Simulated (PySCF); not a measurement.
H3Al, charge -1, doublet, geometry from GFN2-xTB (such geometries of metal compounds can be far from the true shape) (a state made from the parent by changing its charge; the spin is typed, not shown lowest).

PySCF was given this input:
```python
from pyscf import gto, scf, mp

mol = gto.Mole()
mol.atom = '''
    Al   -0.129721   -0.014469    0.058364
    H     1.191334   -0.376228    1.036755
    H     0.289656    1.517910   -0.497727
    H     0.205379   -0.953579   -1.297764
'''
mol.basis = '3-21g'
mol.charge = -1
mol.spin = 1
mol.verbose = 4
mol.build()

mf = scf.UHF(mol)
mf.kernel()

pt = mp.MP2(mf)
pt.kernel()
print('E(MP2) = %.10f' % pt.e_tot)
mf.analyze()
```

Question: What does this run give for the MP2 correlation energy, number of basis functions, total energy, SCF-reference <S^2>, nuclear repulsion energy?

Answer: 
The MP2 correlation energy is -0.0482 Eh and the number of basis functions is 19. The total energy comes out as -242.3152 Eh and the SCF-reference <S^2> comes out as 0.753. The nuclear repulsion energy is 12.8716 Eh.

These values belong to the state on which the SCF converged, which isn't shown to be the lowest.
